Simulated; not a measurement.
Gas-phase electronic energies from the program, PBE0-D4/def2-TZVP geometries. CBS: MP2 limit from def2 TZ/QZ plus the TZ coupled-cluster correction, frozen cores. DFT in def2-TZVPP. B3LYP here is the variant with VWN-RPA as its local correlation; programs differ in this. For Ge outer-core shells are correlated without core-valence functions, which leaves a few kJ/mol of doubt a bond. Scalar relativity is left out up to krypton. One conformer a species, not always the lowest.

`[SiH3]N[CH2][GeH3]` → `C[NH][GeH2][SiH3]`  (isomerisation)

| level | ΔE (eV) |
| --- | --- |
| r2SCAN-D4 | 0.06 |
| B3LYP-D4 | 0.09 |
| PBE | -0.01 |
| PBE0 | 0.03 |
| B3LYP | 0.09 |
| SCS-MP2/def2-TZVPP | 0.15 |
| MP2/def2-QZVPP | 0.16 |
| HF/CBS(def2) | 0.18 |

Question: What does CCSD(T)/CBS give? (Estimate.)

Answer: The calculation gave: +0.11 eV. The listed levels differ from it by -0.05, -0.02, -0.12, -0.08, -0.02, 0.04, 0.05, 0.07 eV.

Largest T1 diagnostic among the species: 0.012.

From PBE to PBE0 (25 % exact exchange), in def2-TZVPP and without D4, ΔE moves by +0.04 eV.

CCSD(T)/CBS has its own doubt, a few kJ/mol and more with outer-core shells, so smaller differences from it don't rank the levels.

Wall times of runs on species here (13 atoms): PBE0-D4/def2-TZVPP single point (2 runs), 1.4 to 4.4 s each; CCSD(T)/def2-TZVPP single point (2 runs), 78 s to 5.3 min each. They ran on 4 threads of AMD EPYC 9R45 or Arm Neoverse V1. The hosts were shared with other jobs. The program was a development build.
